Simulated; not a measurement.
Species: C₂H₈OSi, SMILES `C[SiH](O)C` (C–Si–O–H torsion 68°) (charge 0, multiplicity 1), formula C₂H₈OSi.

How many basis functions does frozen-core CCSD(T)/cc-pVTZ // r2SCAN-D4/def2-TZVP use, how many core orbitals are frozen, and how many electrons are correlated?

236 basis functions and 8 frozen orbitals, which leaves 26 correlated electrons. Core time is of the order of minutes.
